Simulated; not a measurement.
Reactions of FH5O3Si2 (`O[Si](O)(F)O[SiH3]`).

Calculated with an electronic-structure code (gas phase, PBE0-D4/def2-TZVP geometries, no zero-point term in ΔE). CBS: MP2 limit from def2 TZ/QZ plus the TZ coupled-cluster correction, frozen cores. This one scheme is used for every species. Functionals use def2-TZVPP. One conformer a species, not always the lowest.

```json
{"reaction": "`O[Si](O)(F)O[SiH3]` + acetic acid → `CC(=O)O[SiH3]` + `O[Si](O)(O)F`", "CCSD(T)/CBS(def2) (kJ/mol)": "?"}
{"reaction": "`O[Si](O)(F)O[SiH3]` + H₂ → `O[SiH](O)F` + silanol", "CCSD(T)/CBS(def2) (kJ/mol)": "117"}
{"reaction": "`O[Si](O)(F)O[SiH3]` + H–F → `O[Si](O)(F)F` + silanol", "CCSD(T)/CBS(def2) (kJ/mol)": "-15"}
{"reaction": "`O[Si](O)(F)O[SiH3]` + ethylene → `C=C[Si](O)(O)O[SiH3]` + H–F", "CCSD(T)/CBS(def2) (kJ/mol)": "151"}
{"reaction": "`O[Si](O)(F)O[SiH3]` + CH₃OH → `CO[Si](O)(O)O[SiH3]` + H–F", "CCSD(T)/CBS(def2) (kJ/mol)": "?"}
{"reaction": "`O[Si](O)(F)O[SiH3]` → `OF` + `O[Si]O[SiH3]`", "CCSD(T)/CBS(def2) (kJ/mol)": "847"}
{"reaction": "`O[Si](O)(F)O[SiH3]` + HCl → `O[Si](F)(Cl)O[SiH3]` + H₂O", "CCSD(T)/CBS(def2) (kJ/mol)": "16"}
{"reaction": "`O[Si](O)(F)O[SiH3]` + `N=C1S[SiH]1Cl` → `O[Si](F)(Cl)O[SiH3]` + `N=C1S[SiH]1O`", "CCSD(T)/CBS(def2) (kJ/mol)": "8"}
{"reaction": "`O[Si](O)(F)O[SiH3]` + `B[SiH2]C=O` → `B[Si](O)(O)F` + `O=C[SiH2]O[SiH3]`", "CCSD(T)/CBS(def2) (kJ/mol)": "31"}
{"reaction": "`O[Si](O)(F)O[SiH3]` + `C=C[SiH3]` → `C=C[SiH2][Si](O)(O)F` + silanol", "CCSD(T)/CBS(def2) (kJ/mol)": "?"}
```

(1) Fill in the missing values. (Best estimate.)

Largest T1 diagnostic: 0.016, for `B[SiH2]C=O`.

Answers

(1) The calculation gave: `O[Si](O)(F)O[SiH3]` + acetic acid → `CC(=O)O[SiH3]` + `O[Si](O)(O)F`: +24.0 kJ/mol; `O[Si](O)(F)O[SiH3]` + CH₃OH → `CO[Si](O)(O)O[SiH3]` + H–F: +37.5 kJ/mol; `O[Si](O)(F)O[SiH3]` + `C=C[SiH3]` → `C=C[SiH2][Si](O)(O)F` + silanol: +148.4 kJ/mol.

Wall times of runs on species here (2 to 15 atoms): PBE0-D4/def2-TZVPP single point (25 runs), 0.05 to 5.5 s each on 2 to 4 threads, plus one NVIDIA H100 GPU for 4 of the runs; PBE0-D4/def2-TZVP vibrational analysis (20 runs), 0.15 s to 3.5 min each on 2 to 4 threads. They ran on various AMD EPYC, Arm Neoverse and Intel Xeon processors (where recorded). Some hosts and some GPUs were shared, so the times are rough. The program was a development build.
